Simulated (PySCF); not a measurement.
Field gradients from PBE0/pcSseg-1 densities (PySCF, non-relativistic) at GFN2-xTB geometries, isolated species, one conformer each; χzz is the principal value of largest magnitude, with Q(17O) = −0.0256 b, Q(14N) = 0.02044 b. Where η is near 1, a small change in the tensor can flip the sign of χzz. GFN2-xTB bond lengths can be off by several hundredths of an ångström, more for odd bonds, and the gradients follow them. A larger basis could move these couplings by a tenth or more.

Problem. Rank these 17O sites by the size of the quadrupole coupling, smallest first.
A. O8 (ether oxygen) in `[CH3:1][O:2][SiH2:3]/[CH:4]=[C:5](\[C:6]#[N:7])[O:8][CH3:9]`
B. O5 (oxygen singly bound to a carbonyl carbon) in `[CH:1]#[C:2][C:3](=[O:4])[O:5][Si@H:6]([CH3:7])[NH:8][CH3:9]`
C. O6 (silyl ether oxygen) in `[CH2:1]=[C:2]1[CH:3]=[N:4][Si@@H:5]([O:6][CH3:7])[O:8]1`
D. O4 (ring oxygen) in `[CH3:1][c:2]1[n:3][o:4][cH:5][c:6]1[O:7][SiH3:8]`
E. O7 (carbonyl oxygen) in `[CH:1]#[C:2][C@H:3]([CH3:4])[NH:5][C:6](=[O:7])[SiH2:8][OH:9]`
F. O9 (aldehyde oxygen) in `[CH3:1][CH2:2][O:3][C@:4]([SiH3:5])([C:6]#[N:7])[CH:8]=[O:9]`

Solution. B (8.052 MHz), E (9.003 MHz), C (10.03 MHz), D (10.90 MHz), A (11.52 MHz), F (12.07 MHz).

Problem. Rank these 14N sites by the size of the quadrupole coupling, smallest first.
A. The nitrogen bound to a carbonyl carbon of `C#C[C@H](C)NC(=O)[SiH2]O`
B. N5 (silicon-bound nitrogen) in `[CH3:1][CH2:2][NH:3][SiH2:4][NH2:5]`
C. The aniline-type nitrogen of `Nc1occc1[SiH2]O`
D. The nitrile nitrogen of `CO[SiH2]/C=C(\C#N)OC`
E. The pyridine-type nitrogen of `Cc1nocc1O[SiH3]`

Solution. B (4.296 MHz), A (4.573 MHz), D (4.779 MHz), C (5.145 MHz), E (5.655 MHz).

All sites together:

```tsv
nucleus	site	Vzz (au)	η	χzz (MHz)
17O	O6 (silyl ether oxygen) in [CH2:1]=[C:2]1[CH:3]=[N:4][Si@@H:5]([O:6][CH3:7])[O:8]1	1.667	0.39	-10.03
17O	O9 (aldehyde oxygen) in [CH3:1][CH2:2][O:3][C@:4]([SiH3:5])([C:6]#[N:7])[CH:8]=[O:9]	-2.006	0.49	12.07
17O	O7 (carbonyl oxygen) in [CH:1]#[C:2][C@H:3]([CH3:4])[NH:5][C:6](=[O:7])[SiH2:8][OH:9]	-1.497	0.04	9.003
17O	O5 (oxygen singly bound to a carbonyl carbon) in [CH:1]#[C:2][C:3](=[O:4])[O:5][Si@H:6]([CH3:7])[NH:8][CH3:9]	1.339	0.12	-8.052
17O	O8 (ether oxygen) in [CH3:1][O:2][SiH2:3]/[CH:4]=[C:5](\[C:6]#[N:7])[O:8][CH3:9]	1.915	0.62	-11.52
17O	O4 (ring oxygen) in [CH3:1][c:2]1[n:3][o:4][cH:5][c:6]1[O:7][SiH3:8]	1.811	0.28	-10.90
14N	the aniline-type nitrogen of Nc1occc1[SiH2]O	-1.071	0.19	-5.145
14N	N5 (silicon-bound nitrogen) in [CH3:1][CH2:2][NH:3][SiH2:4][NH2:5]	-0.894	0.37	-4.296
14N	the nitrogen bound to a carbonyl carbon of C#C[C@H](C)NC(=O)[SiH2]O	-0.952	0.19	-4.573
14N	the nitrile nitrogen of CO[SiH2]/C=C(\C#N)OC	-0.995	0.08	-4.779
14N	the pyridine-type nitrogen of Cc1nocc1O[SiH3]	-1.177	0.99	-5.655
```

Time and hardware: 8 timed runs behind this (PBE0/pcSseg-1 NMR shielding; inputs of 15 to 18 atoms) took 23 to 78 s of wall time each (median 51 s), on one thread of various Arm Neoverse processors. The hosts were shared with other jobs.
